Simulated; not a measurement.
Ideal-gas functions of H$_{3}$O$_{3}$Sn, SMILES `[OH][Sn]([OH])[OH]` radical at 600 K and 1 bar, from a frequency run at PBE0-D4/def2-TZVP.

Molar mass 169.73 g/mol, point group C3 (symmetry number 3), electronic degeneracy 2, moments of inertia 108.928, 109.15, 174.375 u Å². Harmonic wavenumbers (cm⁻¹, unscaled): 84, 86, 124, 196, 212, 212, 587, 596, 596, 809, 823, 824, 3863, 3863, 3865.

Use S(trans) = R[1.5 ln M + 2.5 ln T − 1.1517]; rotational temperatures θ = 24.2544 K / I; S(rot) = R[ln(√π/σ · √(T³/θAθBθC)) + 1.5]; for each mode x = 1.438777 ν̃/T, S = R[x/(eˣ − 1) − ln(1 − e⁻ˣ)] and H = RT x/(eˣ − 1); 1 cm⁻¹ = 0.0119627 kJ/mol; R = 8.31446 J/(mol·K).

By hand: the entropy, in J/(mol·K).

Translation 187.4. Rotation: θ = 0.2227, 0.2222, 0.1391 K, giving 108.6. Vibration, mode by mode: 21.65, 21.46, 18.43, 14.67, 14.03, 14.03, 6.13, 6.02, 6.02, 4.00, 3.89, 3.88, 0.01, 0.01, 0.01, in all 134.2. Electronic 5.8. Sum 436.0 J/(mol·K).

By hand: H − E and G − E in kJ/mol, counted from the electronic energy.

Zero-point energy ½ × 16740 × 0.0119627 = 100.1; thermal vibration 36.4; translation, rotation and pV give 4 RT = 20.0. H − E = 156.5 kJ/mol, and G − E = 156.5 − 600 × 436.0/1000 = -105.1 kJ/mol.

Vibration gives 31 % of the entropy, 61.5 J/(mol·K) of it from the modes under 150 cm⁻¹: soft modes count most, and the harmonic formula is weakest for them. The sum counts one conformer and one mirror image; others add a mixing term.

Wall times of runs on this molecule (7 atoms): PBE0-D4/def2-TZVP relaxation, 20 s; PBE0-D4/def2-TZVP vibrational analysis, 73 s. They ran on 4 threads of Intel Xeon Platinum 8488C. The hosts were shared with other jobs. The program was a development build.
